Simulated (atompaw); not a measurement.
## Before and after: PAW (atompaw) potential for berkelium (Bk)

Bk, PAW, made with atompaw 4.2.0.5 (PBE, scalar-relativistic). Core [Xe] 4f14 5d10, reference 5f8.5 6s2 6p6 6d0.5 7s2 7p0. Waves: 6s (bound); 7s (bound); 6p (bound); 7p (bound, empty); 6d (bound); 6d channel at 0.55 Ry; 5f (bound); 5f channel at 1.05 Ry. Local part: troulliermartins scheme with l = 4 at 0.5 Ry, radius 2.05 bohr. Core correction: smooth core density matched at 1.60 bohr. Augmentation charge: besselshape compensation charge, radius 2.45 bohr; PAW radius 3.00 bohr; waves and projectors: bloechl.

Change: all radii scaled by about 0.90 (s 1.30, p 1.94, d 2.70, f 1.04 bohr); local potential troulliermartins scheme with l = 4 at 0.5 Ry, radius 1.84 bohr; augmentation besselshape compensation charge, radius 2.22 bohr; PAW radius 2.70 bohr; waves and projectors: bloechl; core correction smooth core density matched at 1.44 bohr.

Cutoffs: the cutoffs (Ry, on a coarse ladder) from which the occupation-weighted sum of valence levels, in a spherical-Bessel basis at the reference potential, stays within 10 and 1 mRy of its value at 400 Ry; they do not see the model core or the augmentation charge, which bear on the density cutoff.

Problem. What does the change do?

Solution. The potential gets harder (70 Ry and 90 Ry → 90 Ry and 110 Ry); both files keep a bound ghost (s). A smaller radius makes the pseudo-wave follow the all-electron one further in, where it bends more sharply, so more plane waves are needed.

```csv
quantity,base,changed
"cutoff, loose",70 Ry,90 Ry
"cutoff, tight",90 Ry,110 Ry
loose cutoff by channel (10 mRy a level),"s 50 Ry, p 35 Ry, d 15 Ry, f 45 Ry","s 70 Ry, p 45 Ry, d 18 Ry, f 60 Ry"
bound ghosts,s,s
lowest overlap eigenvalue by channel,"s 0.07, p 0.17, d 0.01, f 1.00","s 0.04, p 0.10, d 0.00, f 1.00"
```

 A true bound ghost makes a file unfit for plane-wave use even where its test errors are small: the radial tests pick states by their node count and pass the ghost by. The cutoffs see the waves, projectors and local potential, not the compensation charge or the core.

Time and hardware: of two timed runs behind this, the shorter took 12 s of wall time and the longer 14 s, on one thread (processor not recorded).
